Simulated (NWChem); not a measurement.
```json
[
 {"": "A", "SMILES": "[C](Cl)Cl", "formula": "CCl2, singlet", "geometry optimised at": "PBE0-D3(BJ)/def2-TZVP"},
 {"": "B", "SMILES": "[I][In]([I])[I]", "formula": "InI3", "geometry optimised at": "PBE0/def2-SVP"},
 {"": "C", "SMILES": "[InH]", "formula": "InH, singlet", "geometry optimised at": "PBE0/def2-SVP"},
 {"": "D", "SMILES": "[Cl][Cs]", "formula": "CsCl", "geometry optimised at": "PBE0/def2-SVP"}
]
```

**Question.** Rank by dipole moment, lowest first, as NWChem gives it at PBE/def2-SVP; def2 core potentials past Kr.

**Answer.** B (0.00 D), C (0.67 D), A (1.56 D), D (9.40 D)
